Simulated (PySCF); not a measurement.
Isomers of C6H12Si.

All values: CAM-B3LYP/def2-SVPD (PySCF) at GFN2-xTB geometries, gas phase, one conformer each. Core orbitals are frozen in the response; Δα² is half the sum of the squared differences of the principal polarisabilities.

(1) Rank by HOMO–LUMO gap, lowest first.
A. `[CH2:1]=[C:2]=[C:3]([CH3:4])[SiH2:5][CH2:6][CH3:7]` with C2–C3–Si5–C6 7°, C3–Si5–C6–C7 177°
B. `[CH2:1]=[C:2]1[CH2:3][CH2:4][CH2:5][C@H:6]1[SiH3:7]` with C1–C2–C3–C4 172°, C2–C3–C4–C5 29°, C3–C4–C5–C6 -38°, C4–C5–C6–Si7 -87°
C. `[CH:1]#[C:2][CH2:3][CH2:4][SiH:5]([CH3:6])[CH3:7]` with C2–C3–C4–Si5 -179°, C3–C4–Si5–C6 176°

(2) Rank by HOMO energy, lowest first.
A. `[CH2:1]=[C:2]=[C:3]([CH3:4])[SiH2:5][CH2:6][CH3:7]` with C2–C3–Si5–C6 7°, C3–Si5–C6–C7 177°
B. `[CH2:1]=[C:2]1[CH2:3][CH2:4][CH2:5][C@H:6]1[SiH3:7]` with C1–C2–C3–C4 172°, C2–C3–C4–C5 29°, C3–C4–C5–C6 -38°, C4–C5–C6–Si7 -87°
C. `[CH:1]#[C:2][CH2:3][CH2:4][SiH:5]([CH3:6])[CH3:7]` with C2–C3–C4–Si5 -179°, C3–C4–Si5–C6 176°

Results:

(1) B (9.15 eV), A (9.75 eV), C (10.12 eV).

(2) C (-8.93 eV), A (-8.58 eV), B (-8.03 eV).

All values together:

```tsv
SMILES	μ (D)	HOMO (eV)	LUMO (eV)	α (Å³)	Δα (Å³)
CC(C)C1=C[SiH2]C1	0.71	-8.47	1.16	14.20	5.13
C#CCC[SiH](C)C	0.98	-8.93	1.19	14.38	5.71
C=C1CCC[C@H]1[SiH3]	0.85	-8.03	1.12	13.99	3.36
C=C=C(C)[SiH2]CC	0.24	-8.58	1.17	15.15	6.47
```

Conformers: `[CH3:1][CH:2]([CH3:3])[C:4]1=[CH:5][SiH2:6][CH2:7]1` with C1–C2–C4–C5 119°; `[CH:1]#[C:2][CH2:3][CH2:4][SiH:5]([CH3:6])[CH3:7]` with C2–C3–C4–Si5 -179°, C3–C4–Si5–C6 176°; `[CH2:1]=[C:2]1[CH2:3][CH2:4][CH2:5][C@H:6]1[SiH3:7]` with C1–C2–C3–C4 172°, C2–C3–C4–C5 29°, C3–C4–C5–C6 -38°, C4–C5–C6–Si7 -87°; `[CH2:1]=[C:2]=[C:3]([CH3:4])[SiH2:5][CH2:6][CH3:7]` with C2–C3–Si5–C6 7°, C3–Si5–C6–C7 177°.

Time and hardware: 4 timed runs behind this (TDDFT CAM-B3LYP/def2-SVPD; inputs of 19 atoms) took 61 s to 1.8 min of wall time each, on one thread of various Arm Neoverse and Intel Xeon processors (where recorded). Some hosts were shared, so the times are rough.
